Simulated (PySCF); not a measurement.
Al2(mu-H)2(F)4 (Al2F4H2), SMILES [F][AlH][F].[F][AlH][F] (of the two monomers; the molecule is their bridged dimer), neutral, multiplicity 1. Atoms are numbered in the order given.

```xyz
8

Al     0.0000     0.0000     1.2694
Al     0.0000     0.0000    -1.2694
H      1.1712     0.0000     0.0000
F      0.0000     1.4561     2.0517
F      0.0000    -1.4561     2.0517
H     -1.1712     0.0000     0.0000
F      0.0000     1.4561    -2.0517
F      0.0000    -1.4561    -2.0517
```
Charge 0, spin multiplicity 1.

Geometry: B3LYP-D3(BJ)/def2-SVP. The isomer is the one that the SMILES or the coordinates give; other isomers of the formula were not compared.

Method: B3LYP/pcSseg-1 (PySCF).

GIAO shieldings, no solvent; atoms alike by connectivity are averaged. δ = σ(ref) − σ: ¹H against TMS (σ = 31.68 ppm); ¹⁹F against CFCl3 (σ = 161.7 ppm), references at their B3LYP-D3(BJ)/def2-TZVP geometries, non-relativistic.

| nucleus | atoms | count | δ (ppm) |
|---|---|---|---|
| ¹H | H3, H6 | 2 | 4.45 |
| ¹⁹F | F4, F5, F7, F8 | 4 | -215.7 |
